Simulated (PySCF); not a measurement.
Trends in electronic spectra. The calculation used TDDFT B3LYP/def2-SVPD, vertical, gas phase, core orbitals frozen in the response (PySCF 2.14.0, density-fitted response routines). Geometries: PBE0-D3(BJ)/def2-SVP; one conformer of each isolated species. Triplets are in the Tamm–Dancoff approximation. Atoms past krypton carry core potentials; spin–orbit coupling is left out.

Question: Rank by computed lowest singlet excitation energy, lowest first.
A. `[Si]1(C)(C)[Se][Si](C)([Si](C)(C)[Se]1)C`
B. `[F][In]([F])([F])<-[AsH3]`
C. `Cl[Si](Cl)(Cl)[GeH3]`
D. `C=[CH][AlH][Br]`
E. `FC(F)(Cl)C(Cl)(Cl)Cl`
F. `CC1(C)C(C)(C)C1(F)F`

Answer: A (4.64 eV), D (4.86 eV), B (6.09 eV), E (6.25 eV), C (6.63 eV), F (6.87 eV).

| SMILES | S1 (eV) | gap (eV) | f (S1) | first f ≥ 0.01 (nm) | α (au) | S1 mainly |
| --- | --- | --- | --- | --- | --- | --- |
| C[Si]1(C)[Se][Si](C)(C)[Si](C)(C)[Se]1 | 4.64 | 5.54 | 0.008 | 234 | 211.0 | H→L (96%) |
| C=[CH][AlH][Br] | 4.86 | 5.93 | 0.000 | 220 | 75.0 | H→L (98%) |
| [F][In]([F])([F])<-[AsH3] | 6.09 | 6.86 | 0.276 | 204 | 65.9 | H→L (92%) |
| FC(F)(Cl)C(Cl)(Cl)Cl | 6.25 | 7.47 | 0.000 | 188 | 81.5 | H→L (97%) |
| Cl[Si](Cl)(Cl)[GeH3] | 6.63 | 7.38 | 0.227 | 187 | 100.9 | H→L (94%) |
| CC1(C)C(C)(C)C1(F)F | 6.87 | 7.71 | 0.003 | 159 | 84.5 | H→L (99%) |

H and L stand for HOMO and LUMO.

- `C[Si]1(C)[Se][Si](C)(C)[Si](C)(C)[Se]1`: Löwdin shares by element: HOMO selenium 65%, silicon 16% or more (atoms not listed hold the other 18%); LUMO selenium 35%, silicon 24% or more (atoms not listed hold the other 41%).
- `C=[CH][AlH][Br]`: Löwdin shares by element: HOMO bromine 54%, aluminium 14%, carbon 14% or more, hydrogen 9% or more; LUMO carbon 39%, aluminium 37%, bromine 13%.
- `[F][In]([F])([F])<-[AsH3]`: Löwdin shares by element: HOMO arsenic 39%, fluorine 38% (atoms not listed hold the other 23%); LUMO indium 40%, fluorine 38% (atoms not listed hold the other 21%).
- `FC(F)(Cl)C(Cl)(Cl)Cl`: Löwdin shares by element: HOMO chlorine 99%; LUMO chlorine 74% or more, carbon 24% or more.
- `Cl[Si](Cl)(Cl)[GeH3]`: Löwdin shares by element: HOMO chlorine 30% or more, germanium 25%, silicon 19% (atoms not listed hold the other 25%); LUMO chlorine 34% or more, germanium 19%, silicon 17% (atoms not listed hold the other 30%).
- `CC1(C)C(C)(C)C1(F)F`: Löwdin shares by element: HOMO carbon 52% or more, fluorine 12% or more (atoms not listed hold the other 36%); LUMO carbon 37% or more (atoms not listed hold the other 63%).

Cost: 6 timed runs behind this (TDDFT B3LYP/def2-SVPD; inputs of 8 to 29 atoms) needed 78 s to 5.8 min of wall time each (median 3.4 min), on one thread of AMD EPYC or Arm Neoverse V1 (where recorded). Some hosts were shared with other jobs.
